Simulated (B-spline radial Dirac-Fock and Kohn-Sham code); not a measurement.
Z = 102 (nobelium), transition energy 1060 keV. Calculated with an atomic code on a B-spline grid, using a Dirac-Hartree-Slater potential of the neutral atom with a Latter tail (no hole, which puts coefficients of high multipoles low close above an edge), finite nucleus with surface currents. Subshells that would emit electrons below 1 keV are left out, and so is internal pair formation.

Question: A pure transition shows α(K) = 0.297, L1/L2 = 3.23 and L1/L3 = 8.68. What is its multipolarity?
A. M1
B. E1
C. E4
D. M4
E. E3
F. M2
G. M3
H. E2

Answer: D. For comparison, α(K), L1/L2, L1/L3 are E1 0.00403, 6.04, 19.2; E2 0.0124, 1.76, 15.4; E3 0.0272, 1.04, 14.5; E4 0.0507, 0.769, 12.1; M1 0.0608, 6.11, 339; M2 0.125, 5.17, 84.5; M3 0.195, 4.01, 21.0.
